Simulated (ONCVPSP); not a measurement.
# Before and after: ONCV potential for polonium (Po)

* Element: Po (Z = 84)
* Generator: ONCVPSP 4.0.1
* Type: optimised norm-conserving Vanderbilt (ONCV)
* Functional: PW91
* Relativity: fully relativistic
* Frozen core: [Kr] 4d10 4f14
* Valence charge: 24
* Reference configuration: 5s2 5p6 5d10 6s2 6p4
* Partial waves: 5s+6s: rc 1.45 bohr, ncon 4, nbas 8, qcut 10.5 1/bohr, 2 projectors; 5p+6p: rc 1.65 bohr, ncon 4, nbas 8, qcut 7.2 1/bohr, 2 projectors; 5d: rc 1.20 bohr, ncon 3, nbas 7, qcut 8.3 1/bohr, 3 projectors, debl 3.9 Ha
* Local potential: polynomial inside 0.95 bohr (lpopt 5, dvloc0 0 Ha)
* Core correction: none

Open shells are filled in proportion to 2j + 1.

Change: d: qcut 6.

Cutoffs: the cutoffs (Ha) at which the residual kinetic energy of the hardest occupied pseudo-wave falls to 1 and 0.1 mHa per electron; they do not see the model core or the augmentation charge, which bear on the density cutoff. Errors are all-electron minus pseudo energies relative to the spin-unpolarised reference configuration.

Task: Predict the effect on cutoff, ghosts and configuration errors.

Result: The potential gets harder (36 Ha and 43 Ha → 115 Ha and 173 Ha); of the 4 tests that both files solve, the error grows in 1 and shrinks in 0 by more than 15 % and 0.3 meV (median size 0.6 → 0.7 meV); neither file shows a bound ghost.

| quantity | base | changed |
| --- | --- | --- |
| cutoff, loose | 36 Ha | 115 Ha |
| cutoff, tight | 43 Ha | 173 Ha |
| loose cutoff by channel | s 36 Ha, p 22 Ha, d 28 Ha | s 36 Ha, p 22 Ha, d 115 Ha |
| bound ghosts | none | none |
| GHOST(+) flags under 300 eV | s at 92.4 eV | s at 92.4 eV |
| error for 5s2 5p6 5d10 6s2 6p3, meV [ΔE 9.45 eV] | +0.2 | +0.2 |
| error for 5s2 5p6 5d10 6s2 6p2, meV [ΔE 26.72 eV] | +0.1 | 0.0 |
| error for 5s2 5p6 5d10 6s2 6p1, meV [ΔE 52.56 eV] | -1.1 | -1.5 |
| error for 5s2 5p6 5d10 6s0 6p6, meV [ΔE 22.69 eV] | -1.2 | -1.3 |
| s: phases at 1.47 bohr within 0.05 rad from the reference energy up to (Ha; the scan ends near 5) | 3.2 | 3.2 |
| p3/2: phases at 1.68 bohr within 0.05 rad from the reference energy up to (Ha; the scan ends near 5) | to the end of the scan | to the end of the scan |
| p1/2: phases at 1.68 bohr within 0.05 rad from the reference energy up to (Ha; the scan ends near 5) | to the end of the scan | to the end of the scan |
| d5/2: phases at 1.22 bohr within 0.05 rad from the reference energy up to (Ha; the scan ends near 5) | to the end of the scan | to the end of the scan |
| d3/2: phases at 1.22 bohr within 0.05 rad from the reference energy up to (Ha; the scan ends near 5) | to the end of the scan | to the end of the scan |

The phases are scanned on a grid, which can step over a narrow ghost, so a range of agreement may be shorter than given.

Of two timed runs behind this, the shorter took 8.7 s of wall time and the longer 8.8 s, on one thread (processor not recorded).
